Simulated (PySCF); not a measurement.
Al(Me)2(OH)(OH2) (C₂H₉AlO₂), SMILES O.[Al]([CH3])([CH3])[OH] (of its parts, which are bonded in the computed structure), neutral, multiplicity 1.

Coordinates come from a B3LYP-D3(BJ)/def2-SVP optimisation. The structure was generated by enumeration; whether it is a known compound was not checked. The values are those of a single conformer.

Two levels are set side by side: PBE/def2-TZVP (PySCF) and r2SCAN/def2-TZVP (PySCF). Same geometry, gas phase. Differences are taken from unrounded values.

```json
[
 {"quantity": "orbital gap (eV)", "PBE": "5.04"},
 {"quantity": "highest occupied level (eV)", "PBE": "-5.76"},
 {"quantity": "lowest empty level (eV)", "PBE": "-0.71"},
 {"quantity": "dipole moment (D)", "PBE": "2.01"},
 {"quantity": "mean polarisability (bohr³)", "PBE": "63.7"}
]
```

Problem. These are the PBE values. What does r2SCAN give? (Estimate from the structure and the level; the computed values follow.)

Solution. 
| quantity | r2SCAN | PBE minus r2SCAN |
|---|---|---|
| orbital gap (eV) | 6.00 | -0.95 |
| highest occupied level (eV) | -6.02 | 0.27 |
| lowest empty level (eV) | -0.03 | -0.69 |
| dipole moment (D) | 2.08 | -0.06 |
| mean polarisability (bohr³) | 61.3 | 2.4 |

Rough cost on one machine, each run with all the roots and properties that it gave: r2SCAN against PBE about 4 times.
